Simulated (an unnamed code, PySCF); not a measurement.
Energy difference R1 → P1, each structure at its B3LYP-D3(BJ)/def2-TZVP stationary point, reached from a drawn start; harmonic modes at that level show minima.
R1, AlBFH5O (SMILES B[O][AlH2-][FH+]) (charge 0, multiplicity 1):
| atom | x (Å) | y (Å) | z (Å) |
|---|---|---|---|
| Al | 0.9549 | 0.3826 | -0.5527 |
| O | -0.7045 | 0.0485 | -0.4119 |
| B | -1.9719 | -0.3049 | -0.2079 |
| H | 1.4345 | 1.7366 | 0.1207 |
| H | 1.7600 | -0.3818 | -1.6621 |
| H | -2.2451 | -1.0694 | 0.6806 |
| H | -2.8391 | 0.1432 | -0.9089 |
| F | 1.6895 | -0.6230 | 1.1784 |
| H | 1.9215 | 0.0685 | 1.7637 |
P1, AlBFH5O (SMILES BO.[F][AlH2]) (charge 0, multiplicity 1):
```xyz
9

Al    -1.62147    -0.03415    -0.06412
F     -0.67614     0.89220    -1.11176
H     -2.37485     0.75972     1.06398
H     -1.96781    -1.48935    -0.54192
O      1.71730    -0.74198    -0.40176
B      1.01605     0.12701     0.33836
H      2.50454    -0.37069    -0.81466
H      1.34864     1.23014     0.61789
H      0.05374    -0.37291     0.91400
```

```json
[
 {"level": "HF/aug-cc-pV(Q+d)Z", "reaction energy (kcal/mol)": "-7.14", "minus MP2/CBS(aug-cc-pV(T+d)Z, aug-cc-pV(Q+d)Z) + ΔCCSD(T)/aug-cc-pV(T+d)Z": "2.52"},
 {"level": "PBE/def2-TZVPPD", "reaction energy (kcal/mol)": "-11.81", "minus MP2/CBS(aug-cc-pV(T+d)Z, aug-cc-pV(Q+d)Z) + ΔCCSD(T)/aug-cc-pV(T+d)Z": "-2.16"},
 {"level": "PBE-D3(BJ)/def2-TZVPPD", "reaction energy (kcal/mol)": "-12.10", "minus MP2/CBS(aug-cc-pV(T+d)Z, aug-cc-pV(Q+d)Z) + ΔCCSD(T)/aug-cc-pV(T+d)Z": "-2.45"},
 {"level": "BLYP/def2-TZVPPD", "reaction energy (kcal/mol)": "-10.56", "minus MP2/CBS(aug-cc-pV(T+d)Z, aug-cc-pV(Q+d)Z) + ΔCCSD(T)/aug-cc-pV(T+d)Z": "-0.90"},
 {"level": "BLYP-D4/def2-TZVPPD", "reaction energy (kcal/mol)": "-10.95", "minus MP2/CBS(aug-cc-pV(T+d)Z, aug-cc-pV(Q+d)Z) + ΔCCSD(T)/aug-cc-pV(T+d)Z": "-1.30"},
 {"level": "revPBE/def2-TZVPPD", "reaction energy (kcal/mol)": "-11.50", "minus MP2/CBS(aug-cc-pV(T+d)Z, aug-cc-pV(Q+d)Z) + ΔCCSD(T)/aug-cc-pV(T+d)Z": "-1.84"},
 {"level": "revPBE-D3(BJ)/def2-TZVPPD", "reaction energy (kcal/mol)": "-12.32", "minus MP2/CBS(aug-cc-pV(T+d)Z, aug-cc-pV(Q+d)Z) + ΔCCSD(T)/aug-cc-pV(T+d)Z": "-2.67"},
 {"level": "r2SCAN/def2-TZVPPD", "reaction energy (kcal/mol)": "-11.29", "minus MP2/CBS(aug-cc-pV(T+d)Z, aug-cc-pV(Q+d)Z) + ΔCCSD(T)/aug-cc-pV(T+d)Z": "-1.64"},
 {"level": "B97M-V/def2-TZVPPD", "reaction energy (kcal/mol)": "-10.65", "minus MP2/CBS(aug-cc-pV(T+d)Z, aug-cc-pV(Q+d)Z) + ΔCCSD(T)/aug-cc-pV(T+d)Z": "-0.99"},
 {"level": "B3LYP-D4/def2-TZVPPD", "reaction energy (kcal/mol)": "-10.06", "minus MP2/CBS(aug-cc-pV(T+d)Z, aug-cc-pV(Q+d)Z) + ΔCCSD(T)/aug-cc-pV(T+d)Z": "-0.41"},
 {"level": "BHLYP-D3(BJ)/def2-TZVPPD", "reaction energy (kcal/mol)": "-9.17", "minus MP2/CBS(aug-cc-pV(T+d)Z, aug-cc-pV(Q+d)Z) + ΔCCSD(T)/aug-cc-pV(T+d)Z": "0.48"},
 {"level": "BHLYP-D4/def2-TZVPPD", "reaction energy (kcal/mol)": "-8.97", "minus MP2/CBS(aug-cc-pV(T+d)Z, aug-cc-pV(Q+d)Z) + ΔCCSD(T)/aug-cc-pV(T+d)Z": "0.69"},
 {"level": "M06-2X/def2-TZVPPD", "reaction energy (kcal/mol)": "-8.99", "minus MP2/CBS(aug-cc-pV(T+d)Z, aug-cc-pV(Q+d)Z) + ΔCCSD(T)/aug-cc-pV(T+d)Z": "0.67"},
 {"level": "wB97M-V/def2-TZVPPD", "reaction energy (kcal/mol)": "-10.07", "minus MP2/CBS(aug-cc-pV(T+d)Z, aug-cc-pV(Q+d)Z) + ΔCCSD(T)/aug-cc-pV(T+d)Z": "-0.42"},
 {"level": "B2PLYP-D3(BJ)/def2-TZVPPD", "reaction energy (kcal/mol)": "-9.75", "minus MP2/CBS(aug-cc-pV(T+d)Z, aug-cc-pV(Q+d)Z) + ΔCCSD(T)/aug-cc-pV(T+d)Z": "-0.09"},
 {"level": "MP2/aug-cc-pV(D+d)Z", "reaction energy (kcal/mol)": "-11.88", "minus MP2/CBS(aug-cc-pV(T+d)Z, aug-cc-pV(Q+d)Z) + ΔCCSD(T)/aug-cc-pV(T+d)Z": "-2.23"},
 {"level": "SCS-MP2/aug-cc-pV(D+d)Z", "reaction energy (kcal/mol)": "-11.91", "minus MP2/CBS(aug-cc-pV(T+d)Z, aug-cc-pV(Q+d)Z) + ΔCCSD(T)/aug-cc-pV(T+d)Z": "-2.26"},
 {"level": "SCS-MP2/aug-cc-pV(Q+d)Z", "reaction energy (kcal/mol)": "-9.10", "minus MP2/CBS(aug-cc-pV(T+d)Z, aug-cc-pV(Q+d)Z) + ΔCCSD(T)/aug-cc-pV(T+d)Z": "0.56"},
 {"level": "CCSD(T)/aug-cc-pV(D+d)Z", "reaction energy (kcal/mol)": "-12.64", "minus MP2/CBS(aug-cc-pV(T+d)Z, aug-cc-pV(Q+d)Z) + ΔCCSD(T)/aug-cc-pV(T+d)Z": "-2.99"},
 {"level": "MP2/CBS(aug-cc-pV(T+d)Z, aug-cc-pV(Q+d)Z) + ΔCCSD(T)/aug-cc-pV(T+d)Z", "reaction energy (kcal/mol)": "-9.65", "minus MP2/CBS(aug-cc-pV(T+d)Z, aug-cc-pV(Q+d)Z) + ΔCCSD(T)/aug-cc-pV(T+d)Z": "0.00"}
]
```

 The comparison column counts from a level with limits of its own.

P less R. No zero-point or thermal terms. One arrangement of each flexible species, with no search for the lowest. No counterpoise correction.

Correlated levels freeze the cores. CBS: X⁻³ extrapolation of the correlation energy, Hartree–Fock from the larger set.

Codes used: unnamed code; PySCF for M06-2X and the D3/D4 terms. Each number belongs to the level named beside it.
